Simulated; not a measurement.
`O=C(O)[CH2][GaH2]` + `C=N` → `C=[N][GaH2]` + `CC(=O)O` at 400 K and 1 bar (ligand exchange at a Ga–C bond).

Program: an electronic-structure code. Geometries: PBE0-D4/def2-TZVP. ΔE: electronic, gas phase. CBS: MP2 limit from def2 TZ/QZ plus the TZ coupled-cluster correction, frozen cores. This one scheme is used for every species. For Ga outer-core shells are correlated without core-valence functions, which leaves a few kJ/mol of doubt a bond. Scalar relativity is left out up to krypton. Each species was taken in one conformer, which may not be the lowest. Close contacts that the SMILES don't draw, and that count in the energies: Ga···O 2.50 Å in `O=C(O)[CH2][GaH2]`.

```
            species  CCSD(T)/CBS energy (Eh)  H − E (kJ/mol)  S (J/(mol·K))
`O=C(O)[CH2][GaH2]`              -2153.40072           202.5          378.2
              `C=N`                -94.52360           119.4          238.9
      `C=[N][GaH2]`              -2019.05960           136.7          323.9
          `CC(=O)O`               -228.87529           185.0          309.7
```

H − E and S are ideal-gas, rigid-rotor, harmonic terms from PBE0-D4/def2-TZVP, for one conformer and one mirror image of each species. 1 Eh = 2625.50 kJ/mol, R = 8.31446 J/(mol·K).

By hand: ΔE, ΔH, ΔS and ΔG.

ΔE = (-2019.05960) + (-228.87529) − (-2153.40072) − (-94.52360) = -0.01057 Eh = -27.8 kJ/mol. Δ(H − E) = 136.7 + 185.0 − 202.5 − 119.4 = -0.2, so ΔH = -28.0 kJ/mol. ΔS = 323.9 + 309.7 − 378.2 − 238.9 = 16.5 J/(mol·K). ΔG = -28.0 − 400 × (16.5)/1000 = -34.6 kJ/mol.

By hand: the equilibrium constant, and the temperature at which ΔG would vanish if ΔH and ΔS stayed fixed.

log₁₀ K = −ΔG/(RT ln 10) = 4.5. ΔH and −TΔS have one sign here, so there is no such temperature.

ΔH outweighs TΔS. A doubt of 5 kJ/mol in ΔE shifts log₁₀ K by 0.7 here. Other conformers and mirror images would add mixing entropy, several J/(mol·K) or more a flexible species. These are equilibria of isolated gas molecules and say nothing of rates. Largest T1 diagnostic: 0.017 (customary marks: 0.02 for closed shells, 0.045 for open ones).

Wall times of runs on species here (5 to 10 atoms): PBE0-D4/def2-TZVP relaxation (4 runs), 8.5 to 51 s each; PBE0-D4/def2-TZVP vibrational analysis (4 runs), 11 s to 2.9 min each. They ran on 2 to 4 threads of Arm Neoverse V2 or Intel Xeon Platinum 8559C (where recorded). Some hosts were shared, so the times are rough. The program was a development build.
